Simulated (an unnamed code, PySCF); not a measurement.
CH₄S₂Se (SMILES CS[Se]S), singlet, at a GFN2-xTB geometry, with bond 3-2 at 1.8 times its length. Base run: CASSCF(4,5)/STO-3G (PySCF).

The PySCF input:
```python
from pyscf import gto, scf, mcscf
import numpy

mol = gto.Mole()
mol.atom = '''
    Se   -0.044649    0.149876    0.832220
    S     0.471946    1.929556   -0.343182
    H     2.821010    1.976329    0.154828
    S     0.282191   -1.503694   -0.544128
    C    -1.274237   -1.534504   -1.495733
    H    -2.109785   -1.729276   -0.831069
    H    -1.168715   -2.340527   -2.213629
    H    -1.401189   -0.588278   -2.012905
'''
mol.basis = 'sto-3g'
mol.charge = 0
mol.spin = 0
mol.verbose = 3
mol.build()

mf = scf.RHF(mol)
mf.kernel()
mc = mcscf.CASSCF(mf, 5, 4)
mc.fix_spin_(ss=0.0)
mc.kernel()
occ = numpy.linalg.eigvalsh(mc.fcisolver.make_rdm1(mc.ci, mc.ncas, mc.nelecas))[::-1]
ss = mc.fcisolver.spin_square(mc.ci, mc.ncas, mc.nelecas)[0]
print('natural occupations', occ.round(4), ' <S^2>', round(ss, 4))
```

Programs used: unnamed code, PySCF; a row that names a program was run with it.

The base run was repeated with changes; each row names its change, and settings that it needs were set with it.

```
change                                                ΔE vs base (kcal/mol)                      natural occupations  <S^2> of the state
----------------------------------------------------  ---------------------  ---------------------------------------  ------------------
base                                                                  0.000                 1.95 1.50 0.50 0.05 0.00                0.00
active space = 6 electrons, 4 orbitals                                11.51                      2.00 2.00 1.50 0.50                0.00
active space = 6 electrons, 7 orbitals                               -10.73       1.96 1.95 1.50 0.50 0.05 0.04 0.00                0.00
active space = 6 electrons, 5 orbitals                                -2.73                 1.99 1.95 1.50 0.51 0.05                0.00
state_average = 2 states                                              11.11                                        -                   -
code = unnamed; correction = SC-NEVPT2, all electrons                 -56.25                                        -                   -
conv_tol = 1e-5                                                       0.000                 1.95 1.50 0.50 0.05 0.00                0.00
code = unnamed                                                         0.008                                        -                   -
start = MP2 natural orbitals                                          0.000                 1.95 1.50 0.50 0.05 0.00                0.00
active space = 6 electrons, 8 orbitals                               -10.74  1.96 1.95 1.50 0.50 0.05 0.04 0.00 0.00                0.00
active space = 4 electrons, 4 orbitals                                0.049                      1.95 1.50 0.50 0.05                0.00
```

Active orbitals are taken around the Fermi level unless the row says otherwise; CASSCF can end in different local minima, and two programs can end on different orbitals. State-averaged rows give the lowest state.
